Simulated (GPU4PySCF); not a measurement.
Pt(MeCp)(Me)3 (C9H16Pt), SMILES c1cc[c-](c1)C.[CH3][Pt+]([CH3])[CH3] (of its parts, which are bonded in the computed structure), neutral, multiplicity 1.

Geometry optimised at B3LYP-D3(BJ)/def2-TZVP. The spin state was assumed, not searched. The isomer is the one that the SMILES or the coordinates give; other isomers of the formula were not compared. The def2 effective core potentials stand for the cores of Pt; spin–orbit coupling is left out.

All values below come from PBE/def2-TZVPD in GPU4PySCF.

Isolated molecule, no solvent.

### Question
Estimate the frontier levels, gap, dipole moment and polarisability. (Estimate from the structure and the level; the computed values follow.)

### Answer

```yaml
highest_occupied_level: -5.15 eV
lowest_empty_level: -1.36 eV
orbital_gap: 3.79 eV
dipole_moment: 1.41 D
quadrupole, principal values (traceless, Buckingham form, about the centre of nuclear charge): -6.23, 2.23, 4.00 D·Å
mean_static_polarisability: 153.4 bohr³ (22.73 Å³)
polarisability_principal_values: 133.3, 144.4, 182.5 bohr³
```
